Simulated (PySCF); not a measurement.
Two species compared at the same levels of theory.

First species: C5H9OPSi.
InChI=1S/C5H9OPSi/c1-4-2-5(8)7(6)3-4/h2-3,7H,1,8H3

Second species: C₄HClN₂O.
Atom-mapped SMILES: `[N:1]#[C:2][c:3]1[n:4][c:5]([Cl:6])[cH:7][o:8]1` (hydrogens: H9 on C7)

Levels: wB97X-D/def2-SVPD for dipole moment, HOMO energy, LUMO energy, HOMO–LUMO gap, static isotropic polarisability and electronic spatial extent ⟨r²⟩ about the centre of nuclear charge; TDDFT wB97X-D/def2-SVPD for lowest singlet excitation; TDA wB97X-D/def2-SVPD for lowest triplet excitation (Tamm–Dancoff); GFN2-xTB for rotational constant A and rotational constant C. Geometries: GFN2-xTB. Each structure is a single optimised conformer of the isolated species, non-relativistic unless stated; the electronic structure was computed with PySCF and density fitting.

Values for the first species:

```
Dipole moment                                                     : 5.10 D
HOMO energy                                                       : -9.06 eV
LUMO energy                                                       : -0.51 eV
HOMO–LUMO gap                                                     : 8.55 eV
Lowest singlet excitation                                         : 4.08 eV
Lowest triplet excitation (Tamm–Dancoff)                          : 2.69 eV
Static isotropic polarisability                                   : 107.6 au
Electronic spatial extent ⟨r²⟩ about the centre of nuclear charge : 1518 bohr²
Rotational constant A                                             : 2.032 GHz
Rotational constant C                                             : 0.766 GHz
```

Question: Estimate the same properties for the second species, and the change in each.

Answer: 
```csv
property,first,second,second less first
dipole moment,5.10 D,4.06 D,-1.04 D
HOMO energy,-9.06 eV,-9.72 eV,-0.66 eV
LUMO energy,-0.51 eV,-0.59 eV,-0.08 eV
HOMO–LUMO gap,8.55 eV,9.13 eV,+0.58 eV
lowest singlet excitation,4.08 eV,5.26 eV,+1.18 eV
lowest triplet excitation (Tamm–Dancoff),2.69 eV,3.49 eV,+0.80 eV
static isotropic polarisability,107.6 au,74.3 au,-33.3 au
electronic spatial extent ⟨r²⟩ about the centre of nuclear charge,1518 bohr²,1205 bohr²,-313 bohr²
rotational constant A,2.032 GHz,6.137 GHz,+4.105 GHz
rotational constant C,0.766 GHz,0.832 GHz,+0.066 GHz
```

On the first: The principal polarisabilities are 79.8, 112.2 and 130.9 au; their mean is the isotropic value. No computed singlet falls in the visible range (750 to 380 nm, 1.65 to 3.26 eV); S1 lies 0.82 eV above its blue end.

On the second: In atomic units the dipole is 1.60 e·bohr (1 au = 2.5417 D). The polarisability is 11.02 Å³ as a volume (1 au = 0.148185 Å³), or 1.16 au for each of the 64 electrons.

Time and hardware: of two timed runs behind this (TDDFT wB97X-D/def2-SVPD; inputs of 9 to 17 atoms), the shorter needed 48 s of wall time and the longer 2.4 min, on one thread (processor not recorded).
